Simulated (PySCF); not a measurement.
Screening by computed properties: pick the candidate that meets the target.

Species are written as SMILES; each is one conformer at its optimised geometry, gas phase, non-relativistic unless stated; the electronic structure was computed with PySCF and density fitting.

Dipoles, sizes and rotational constants follow the conformer. The torsions of the flexible species, by atom-mapped SMILES:
- `[CH3:1][S:2](=[O:3])(=[O:4])[c:5]1[cH:6][cH:7][n:8][cH:9][cH:10]1`: C1–S2–C5–C6 92°
- `[F:1][CH2:2][C:3]1=[CH:4][CH2:5]1`: F1–C2–C3–C4 0°
- `[CH2:1]=[CH:2][C:3](=[CH2:4])[F:5]`: C1–C2–C3–C4 180°
- `[CH3:1][O:2][Si:3]([Cl:4])([O:5][CH3:6])[O:7][CH3:8]`: C1–O2–Si3–Cl4 -56°, O2–Si3–O5–C6 -177°, O2–Si3–O7–C8 65°

Problem. Wanted: lowest singlet excitation below 6 eV (TDDFT wB97X-D/def2-SVPD) and HOMO energy below -8.9 eV (wB97X-D/def2-SVPD), at PBE0-D3(BJ)/def2-SVP geometries. Which candidate meets both?
A. `FCC1=CC1`
B. `CO[Si](Cl)(OC)OC`
C. `C=C1C[C@@H]1F`
D. `C=CC(=C)F`
E. `CS(=O)(=O)c1ccncc1`

Solution. E. Computed values:
```
           species  lowest singlet excitation  HOMO energy
CS(=O)(=O)c1ccncc1                    4.66 eV     -9.91 eV
         C=CC(=C)F                    5.87 eV     -8.80 eV
     C=C1C[C@@H]1F                    6.20 eV     -9.76 eV
          FCC1=CC1                    6.52 eV     -9.03 eV
  CO[Si](Cl)(OC)OC                    8.22 eV    -10.51 eV
```

Problem. Wanted: smallest rotational constant between 2 GHz and 2.9 GHz (PBE0-D3(BJ)/def2-SVP) and electronic spatial extent ⟨r²⟩ about the centre of nuclear charge below 1500 bohr² (wB97X-D/def2-SVPD), at PBE0-D3(BJ)/def2-SVP geometries. Which candidate meets both?
A. `CS(=O)(=O)c1ccncc1`
B. `C=C1C[C@@H]1F`
C. `FCC1=CC1`
D. `C=CC(=C)F`
E. `CO[Si](Cl)(OC)OC`

Solution. C. Computed values:
```csv
species,smallest rotational constant,electronic spatial extent ⟨r²⟩ about the centre of nuclear charge
CS(=O)(=O)c1ccncc1,0.725 GHz,1610 bohr²
CO[Si](Cl)(OC)OC,1.082 GHz,1414 bohr²
FCC1=CC1,2.727 GHz,444 bohr²
C=CC(=C)F,3.003 GHz,416 bohr²
C=C1C[C@@H]1F,3.248 GHz,400 bohr²
```

Wall times with 10 to 17 atoms in the input: PBE0-D3(BJ)/def2-SVP geometry optimisation (5 runs), 9.5 s to 3.5 min each; TDDFT wB97X-D/def2-SVPD (5 runs), 20 s to 8.3 min each. They ran on one thread of Arm Neoverse V1 (where recorded). The times give a sense of scale, and aren't a controlled comparison. Some hosts were shared with other jobs.
